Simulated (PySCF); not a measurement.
A TDDFT job was run through a driver script with this input:

```
{"job": {"kind": "uv", "xc": "PBE0", "basis": "def2-SVPD", "ip": true, "nstates": 15}, "charge": 0, "multiplicity": 1}
Al     0.290393     1.337519    -0.412503
H     -0.907496     2.373998    -0.342897
H      1.766244     1.642169    -0.901598
C      0.408621     0.380539     1.431611
C      0.718784     0.607181     2.596970
Al    -0.253562    -1.319322     0.408956
H     -1.726355    -1.638558     0.898351
H      0.959372    -2.336134     0.328974
C     -0.386206    -0.348649    -1.433716
C     -0.724229    -0.658040    -2.571958
H      0.988671     0.806439     3.621676
H     -1.018777    -0.929893    -3.572865
```

Output (SCF cycles cut):

```
converged SCF energy = -640.0832119925

Static polarisability (au): isotropic 102.111, principal 80.025 98.188 128.120

Singlet excitations
state   eV       nm        f      main configurations
  1   4.8062    258.0   0.00001   H->L 0.82, H-3->L+1 0.12
  2   4.8722    254.5   0.00000   H->L+1 0.77, H-3->L 0.18
  3   5.4634    226.9   0.04086   H-1->L 0.98
  4   5.5630    222.9   0.00003   H->L+2 0.51, H-2->L 0.43
  5   5.5696    222.6   0.00001   H-1->L+1 0.99
  6   5.8581    211.6   0.00000   H-3->L 0.64, H->L+1 0.23, H-5->L+1 0.11
  7   5.9061    209.9   0.00001   H-3->L+1 0.61, H-5->L 0.18, H->L 0.17
  8   5.9311    209.0   0.04651   H-2->L+1 0.60, H-3->L+2 0.20, H->L+3 0.12
  9   6.2023    199.9   0.04710   H-1->L+2 0.86, H-4->L 0.14
 10   6.2576    198.1   0.00022   H-2->L+2 0.90
 11   6.3757    194.5   0.00002   H-2->L 0.49, H->L+2 0.42
 12   6.7124    184.7   0.00045   H-4->L+1 0.97
 13   6.7953    182.5   0.43888   H-4->L 0.84, H-1->L+2 0.13
 14   6.8351    181.4   0.05351   H-6->L 0.57, H-2->L+1 0.25, H-3->L+2 0.12
 15   6.8497    181.0   0.00132   H-2->L+3 0.45, H-6->L+2 0.42

Triplet excitations (Tamm-Dancoff, eV): 4.3199 4.4316 4.4501 4.5405
Vertical ionisation energy (delta-SCF) = 9.5790 eV
Vertical electron affinity (delta-SCF) = 0.2317 eV
```

Level of theory: PySCF 2.14.0, density-fitted response routines, TDDFT PBE0/def2-SVPD, vertical, gas phase, core orbitals frozen in the response. Isolated species at its PBE0-D3(BJ)/def2-SVP geometry (one conformer only).

(1) How much of the mean polarisability do the listed states account for?

(2) What is the total energy of state 12 at this geometry?

(3) What transition dipole goes with state 13?

(4) Give the energy of state 12 in hartree, cm⁻¹ and kJ/mol.

(5) How many basis functions and electrons does this run hold?

## Answers

(1) The sum over states Σ f/ΔE² (ΔE in hartree) gives 10.82 au, 11% of the total; the rest comes from higher roots of the same response equations.

(2) -640.08321 + 0.24668 = -639.83653 hartree.

(3) |μ|² = 3f / (2ΔE) = 3 × 0.4389 / (2 × 0.2497) ≈ 2.636 au, so |μ| = 4.13 D.

(4) 0.24668 hartree, 54139 cm⁻¹, 647.6 kJ/mol.

(5) 176 basis functions for 56 electrons in 28 doubly occupied orbitals.

H and L stand for HOMO and LUMO.

The TDDFT PBE0/def2-SVPD run behind this (12 atoms in its input) took 2 min (wall time) on one thread of Arm Neoverse V2, with a peak memory of 0.87 GiB. The host was shared with other jobs.
